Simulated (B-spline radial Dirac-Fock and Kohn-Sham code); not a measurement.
## Binding energies of U⁷⁺

System: uranium as U⁷⁺, configuration 1s2 2s2 2p6 3s2 3p6 3d10 4s2 4p6 4d10 4f14 5s2 5p6 5d10 6s2 6p5; nuclear rms radius 5.8571 fm (A = 238).

Method: relaxed Dirac-Fock hole states (ΔSCF) with Breit and QED corrections and a finite nucleus. Computed with a radial atomic solver. Correlation and solid-state effects are left out. Energies are counted from the vacuum level. Subshells whose hole state is unreliable or did not converge are left out.

All terms are in eV, carry their sign (relaxation lowers the binding energy) and add up to the binding energy; ⟨r⟩ is the mean radius of the orbital in the initial state.

| subshell | −ε (Koopmans) | relaxation | Breit | QED | binding energy | ⟨r⟩ (bohr) |
| --- | --- | --- | --- | --- | --- | --- |
| K (1s) | 116531.8 | -100.97 | -479.84 | -256.08 | 115694.9 | 0.014 |
| L1 (2s) | 22028.7 | -58.91 | -59.44 | -42.32 | 21868.1 | 0.057 |
| L2 (2p1/2) | 21218.7 | -64.77 | -98.39 | -3.27 | 21052.2 | 0.046 |
| L3 (2p3/2) | 17387.4 | -58.66 | -52.57 | -5.48 | 17270.7 | 0.056 |
| M1 (3s) | 5715.6 | -31.67 | -11.67 | -9.94 | 5662.3 | 0.147 |
| M2 (3p1/2) | 5348.0 | -33.27 | -19.78 | -1.05 | 5293.9 | 0.138 |
| M3 (3p3/2) | 4456.1 | -29.94 | -9.80 | -1.45 | 4414.9 | 0.157 |
| M4 (3d3/2) | 3876.3 | -33.65 | -8.59 | 0.72 | 3834.7 | 0.135 |
| M5 (3d5/2) | 3696.7 | -32.55 | -5.63 | 0.27 | 3658.8 | 0.141 |
| N1 (4s) | 1571.3 | -12.89 | -2.61 | -2.62 | 1553.1 | 0.320 |
| N2 (4p1/2) | 1404.4 | -13.04 | -4.57 | -0.20 | 1386.6 | 0.318 |
| N3 (4p3/2) | 1168.9 | -11.34 | -1.90 | -0.32 | 1155.3 | 0.353 |
| N4 (4d3/2) | 901.9 | -11.62 | -1.36 | 0.23 | 889.2 | 0.350 |
| N5 (4d5/2) | 858.3 | -11.12 | -0.65 | 0.12 | 846.6 | 0.361 |
| N6 (4f5/2) | 506.4 | -11.91 | 0.07 | 0.21 | 494.8 | 0.351 |
| N7 (4f7/2) | 495.2 | -11.65 | 0.38 | 0.16 | 484.1 | 0.356 |
| O1 (5s) | 434.3 | -3.78 | -0.53 | -0.63 | 429.4 | 0.669 |
| O2 (5p1/2) | 366.7 | -3.59 | -0.94 | -0.02 | 362.1 | 0.696 |
| O4 (5d3/2) | 207.0 | -2.57 | -0.13 | 0.07 | 204.3 | 0.854 |
| O5 (5d5/2) | 198.3 | -2.40 | 0.01 | 0.05 | 195.9 | 0.879 |
| P1 (6s) | 138.5 | -0.56 | -0.11 | -0.15 | 137.7 | 1.397 |
| P2,3 (6p) | 106.6 | -0.43 | -0.10 | 0.00 | 106.1 | 1.647 |

For the deepest level, K (1s), the Breit terms make up -0.415 % of the binding energy, QED -0.221 % and orbital relaxation -0.087 %.

Spin-orbit splittings: 2p 3781.5 eV, 3p 879.0 eV, 3d 175.9 eV, 4p 231.3 eV, 4d 42.54 eV, 4f 10.68 eV, 5d 8.39 eV.

Going to the tabulated ground configuration of the next ion removes an electron from P2,3 (6p), computed at 106.1 eV. NIST lists 101 ± 2.1 eV as the ionisation energy of this species (theoretical), -5.06 eV from the computed value. Where a p, d or f shell is open in either ion the computed value averages over both j values and all terms, while the table refers to the lowest levels; that difference holds spin-orbit splitting (largest in heavy or highly charged ions), term energies where several electrons share open shells, and correlation, and it can reach 10 % or more.
